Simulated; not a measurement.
Results of a calculation; reference values are marked as such.
Species: No+. Configuration: [Rn] 5f14 7s1.

Code: a radial shooting solver on a logarithmic mesh with Libxc functionals. Model: Dirac Kohn-Sham, PBE, spin-unpolarised, spherical densities, finite nucleus; Fermi nuclear charge, rms radius 5.9 fm (estimated from 0.836 A^(1/3) + 0.57 fm).

Energy parts (eV):
total: -1000275.93
kinetic: 1306415.77
electron-nucleus: -2657928.90
Hartree: 367105.47
exchange-correlation: -15868.27

Orbitals (lengths in bohr, moments of r in powers of bohr; r(max) is where P^2 peaks; r(90%) holds 90 % of the orbital's charge):
orbital  occ.  eigenvalue (eV)  r(90%)    r(max)
1s1/2       2        -149474.5  0.0218  0.006636
2s1/2       2        -29082.15  0.0764   0.04114
2p1/2       2        -28196.21  0.0654   0.02831
2p3/2       4        -21710.16  0.0810   0.03864
3s1/2       2        -7575.093   0.186    0.1170
3p1/2       2        -7157.621   0.178    0.1074
3p3/2       4        -5623.392   0.207    0.1276
3d3/2       4        -4967.336   0.184   0.09730
3d5/2       6        -4677.294   0.191    0.1025
4s1/2       2        -2042.000   0.387    0.2592
4p1/2       2        -1845.412   0.387    0.2540
4p3/2       4        -1425.250   0.441    0.2920
4d3/2       4        -1115.685   0.442    0.2784
4d5/2       6        -1041.987   0.457    0.2888
4f5/2       6        -634.0534   0.448    0.2400
4f7/2       8        -613.3392   0.455    0.2445
5s1/2       2        -476.0947   0.770    0.5250
5p1/2       2        -393.6207   0.797    0.5344
5p3/2       4        -283.0415   0.915    0.6094
5d3/2       4        -162.5159    1.02    0.6422
5d5/2       6        -146.2969    1.06    0.6655
5f5/2       6         -13.9502    1.67    0.7776
5f7/2       8         -11.6151    1.75    0.7950
6s1/2       2         -70.2594    1.73     1.100
6p1/2       2         -45.6219    1.95     1.189
6p3/2       4         -29.1272    2.41     1.418
7s1/2       1          -9.7837    4.99     2.944

The highest occupied level is 7s1/2 at -9.784 eV. The density falls to 0.001 e/bohr^3 at r = 4.30 bohr. The electron density at the nucleus is 1.449e+07 e/bohr^3. Summed over all electrons, <r^2> = 65.22 bohr^2, which gives a Langevin (diamagnetic) susceptibility term of -51.7 x 10^-6 cm^3/mol.

Run time: the run behind this took 0.19 s of wall time on one thread (processor not recorded).
